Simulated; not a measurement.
The gradient vanishes at this geometry of Ge(CH3)4.

```xyz
17

Ge     0.0000     0.0000     0.0000
C      2.0629     0.0156    -0.0515
H      2.3675     0.0368     1.0125
H      2.5027    -0.8792    -0.5090
H      2.4589     0.9296    -0.5150
C      0.0156     2.0629     0.0515
H      0.0368     2.3675    -1.0125
H     -0.8792     2.5027     0.5090
H      0.9296     2.4589     0.5150
C     -2.0629    -0.0156     0.0515
H     -2.3675    -0.0368    -1.0125
H     -2.4589    -0.9296     0.5150
H     -2.5027     0.8792     0.5090
C     -0.0156    -2.0629    -0.0515
H     -0.0368    -2.3675     1.0125
H     -0.9296    -2.4589    -0.5150
H      0.8792    -2.5027    -0.5090
```
Charge 0, spin multiplicity 1.

Q: Is this stationary point a minimum or a saddle point for PBE/def2-TZVP, restricted as run? Give the evidence from the Hessian.

A: Saddle of order 2, 737i, 115i cm⁻¹. Modes (cm⁻¹): 737i, 115i, 12, 72, 128, 184, 237, 280, 282, 340, 352, 464 (the lowest ones). The lowest imaginary mode moves mainly H3, H7, H15, H11, H9. Stepping along it and relaxing lowers the energy by 349.4 kJ/mol: the bonds are kept, in a shape that is tetrahedral (that point against this one: C–Ge 1.98 against 2.06 Å; sorted bond angles differing by up to 71°), and the point group is then Td (minimum).
